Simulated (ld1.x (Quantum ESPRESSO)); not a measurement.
Building the PAW potential for zinc (PBEsol, fully relativistic).

```
Element                 : Zn (Z = 30)
Generator               : ld1.x (Quantum ESPRESSO) 7.5
Type                    : PAW
Functional              : PBEsol
Relativity              : fully relativistic
Frozen core             : [Ar]
Valence charge          : 12
Reference configuration : 3d10 4s1 4p1
Partial waves           : 4s (bound): rcut 1.15, rcutus 1.55 bohr; 4s channel at 2.8 Ry: rcut 1.15, rcutus 1.55 bohr; 4p (bound): rcut 2.25, rcutus 3.00 bohr; 4p channel at 5.25 Ry: rcut 2.25, rcutus 3.00 bohr; 3d (bound): rcut 0.65, rcutus 0.75 bohr; 3d channel at 1.8 Ry: rcut 0.65, rcutus 0.75 bohr
Local potential         : all-electron potential smoothed inside 1.20 bohr (lloc = -1)
Core correction         : Bessel-smoothed model core, default radius (core density twice the valence density)
Augmentation charge     : BESSEL, radius 0.70 bohr
```

Open shells are filled in proportion to 2j + 1 (rel_dist='average').

All-electron outer shells of the reference configuration (PBEsol, scalar-relativistic, ld1.x):

```tsv
shell	level (eV)	outermost node (bohr)	outermost maximum (bohr)
3s	-131.16	0.28	0.59
3p	-85.50	0.25	0.59
3d	-12.36	–	0.57
4s	-7.41	0.85	2.04
4p	-2.09	0.92	2.89
```

Task: Does the generator finish with these settings?

Result: No. ld1.x (Quantum ESPRESSO) 7.5 stopped with "run_pseudo: Errors in PS-KS equation": the pseudo-atom solver did not find the valence states with the expected number of nodes, which is the usual sign of a ghost state. Before that it printed "Warning: n=1, l=0 expected 0 nodes, found 1".

The run behind this lasted 0.96 s of wall time on one thread (processor not recorded).
